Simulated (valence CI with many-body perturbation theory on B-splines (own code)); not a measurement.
The numbers below are computed, except where a source is named.
**Basis-set convergence for Lr⁸²⁺**

Method: valence CI with perturbative core correlation (CI+MBPT): three valence electrons over a frozen Dirac-Fock core [Ar], radial functions for each j: 7 s, 7 p, 8 d, 6 f, 4 g, 1 h, with the one-electron correlation potential Σ1, the two-electron term Σ2, the three-electron term Σ3, Breit, model QED; selected CI, second order for the rest, scaled by the run's own slope (own B-spline code, finite nucleus).

No measured spectrum was set against this ion. As an estimate, large intervals hold to a few tenths of a per cent, small ones and those within an open d or f shell to about a per cent. The list stops below the first excitations out of the core. Only levels of the ground parity were solved; by the run's estimate the other parity begins above the list, which can be wrong where configurations are misplaced.

The reference run has the lowest level (3d3/2^3) J=3/2 and an ionisation energy of 11684.5 eV. Its largest variational space holds 3976 state functions.

Levels are named by their leading jj configuration (3d3/2^4 stands for four electrons in 3d with j = 3/2), which in mixed levels can hold well under half, so a name can repeat and another be missing.

Changed runs:
A. basis 6 s, 6 p, 5 d, 5 f, 1 g
B. basis 5 s, 5 p, 4 d, 4 f

Excitation energies of the reference run in cm⁻¹, and shifts in cm⁻¹:

```
                 Level  Reference       A      B
 (3d3/2^2 3d5/2) J=5/2    2694430    -245   -469
 (3d3/2^2 3d5/2) J=3/2    2767310    -169   -192
 (3d3/2^2 3d5/2) J=9/2    2789460    +102   +296
 (3d3/2^2 3d5/2) J=7/2    2810900     +51   +173
 (3d3/2^2 3d5/2) J=1/2    2832500     -19   +137
Ionisation energy (eV)    11684.5  -0.067  -0.11
```

Run times: 3 timed runs behind this took 14 to 17 s of wall time each, on one thread of Arm Neoverse V1. The hosts were shared, so the times are rough.
